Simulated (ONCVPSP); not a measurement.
Pseudopotential generation for astatine (At): ONCV, PBE, scalar-relativistic.

At, optimised norm-conserving Vanderbilt (ONCV), made with ONCVPSP 4.0.1 (PBE, scalar-relativistic). Core [Kr] 4d10 4f14, reference 5s2 5p6 5d10 6s2 6p3 (charge +2). Waves: 5s+6s: rc 1.05 bohr, ncon 4, nbas 8, qcut 9.2 1/bohr, 2 projectors; 5p+6p: rc 1.65 bohr, ncon 4, nbas 7, qcut 9.7 1/bohr, 2 projectors; 5d: rc 1.60 bohr, ncon 5, nbas 10, qcut 9.2 1/bohr, 2 projectors, debl 0.7 Ha. Local part: polynomial inside 0.95 bohr (lpopt 5, dvloc0 0 Ha). Core correction: Teter function, fcfact 6, rcfact 1.25.

In the d channel the program set the typed energies aside and used -2.155, 0.250 Ha.

All-electron outer shells of the reference configuration (PBE, scalar-relativistic, ld1.x):

```
shell  level (eV)  outermost node (bohr)  outermost maximum (bohr)
   4d     -507.93                   0.18                      0.37
   4f     -213.73                      –                      0.33
   5s     -205.69                   0.43                      0.74
   5p     -135.97                   0.46                      0.82
   5d      -58.65                   0.49                      0.97
   6s      -37.24                   0.93                      1.68
   6p      -23.07                   1.07                      2.08
```

Calculated quality:

```
Cutoffs needed             : 48 Ha and 151 Ha (the cutoffs (Ha) at which the residual kinetic energy of the hardest occupied pseudo-wave falls to 1 and 0.1 mHa per electron)
Ghost test                 : no bound ghost flagged; GHOST(+) flagged for s at 131.9 eV
Largest excitation error   : -15 meV (all-electron minus pseudo) for 5s2 5p6 5d10 6s2 6p2, out of 4 test configurations
rms error of d²Exc/dni dnj : 4.19 mHa without and 0.57 mHa with the model core
```

Generation and tests took about 3.8 s on one core of a shared server CPU.
